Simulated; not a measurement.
Species: the barium ion Ba10+. Configuration: [Kr] 4d10 (the NIST ground configuration).

Calculated with a radial shooting solver on a logarithmic mesh with Libxc functionals: scalar-relativistic Kohn-Sham, LB94 model potential, spin-unpolarised, spherical densities, finite nucleus; Fermi nuclear charge, rms radius 4.8378 fm.

Energy parts (eV):
kinetic: 233552.10
electron-nucleus: -527770.00
Hartree: 78795.18
(The LB94 potential has no energy functional, so no total or exchange-correlation energy is given.)

Orbitals (lengths in bohr, moments of r in powers of bohr; <r^-3> diverges for s and p1/2; r(90%) holds 90 % of the orbital's charge):
| orbital | occ. | eigenvalue (eV) | r(90%) | <r^-3> |
|---|---|---|---|---|
| 1s | 2 | -37580.55 | 0.0460 | - |
| 2s | 2 | -6088.045 | 0.169 | - |
| 2p | 6 | -5481.671 | 0.156 | 7085 |
| 3s | 2 | -1416.148 | 0.427 | - |
| 3p | 6 | -1221.018 | 0.432 | 1389 |
| 3d | 10 | -936.6670 | 0.415 | 192.0 |
| 4s | 2 | -397.6130 | 0.965 | - |
| 4p | 6 | -334.6155 | 1.03 | 294.6 |
| 4d | 10 | -242.7353 | 1.17 | 33.56 |
| 5s | 0 | -169.8850 | 1.94 | - |
| 5p | 0 | -148.9163 | 2.10 | 78.45 |
| 4f | 0 | -144.8759 | 1.50 | 4.472 |
| 5d | 0 | -118.0909 | 2.42 | 9.363 |

The highest occupied level is 4d at -242.74 eV. The electron density at the nucleus is 3.341e+05 e/bohr^3 (large components only).

The calculation behind this needed 4.8 s on one thread (processor not recorded).
